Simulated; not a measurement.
Results of a calculation; reference values are marked as such.
Problem. At25+, configuration [Kr] 4d10 4f14. Code: a radial shooting solver on a logarithmic mesh with Libxc functionals. Model: scalar-relativistic Kohn-Sham, PBE, spin-unpolarised, spherical densities, point nucleus. Some entries of the table are withheld. Estimate them.

orbital  occ.  eigenvalue (eV)  <1/r> (bohr^-1)
1s          2              (1)            107.4
2s          2        -18059.24            25.26
2p          6        -15454.38            21.87
3s          2        -4891.628              (2)
3p          6        -4152.384            8.387
3d         10              (3)            7.849
4s          2        -1629.486            4.075
4p          6        -1385.188            3.655
4d         10        -1114.187            3.316
4f         14        -817.7648              (4)

Solution. 
(1) 1s eigenvalue (eV): -96623.31
(2) 3s <1/r> (bohr^-1): 9.360
(3) 3d eigenvalue (eV): -3436.434
(4) 4f <1/r> (bohr^-1): 2.991

The run behind this took 0.13 s (wall time) on one thread (processor not recorded).
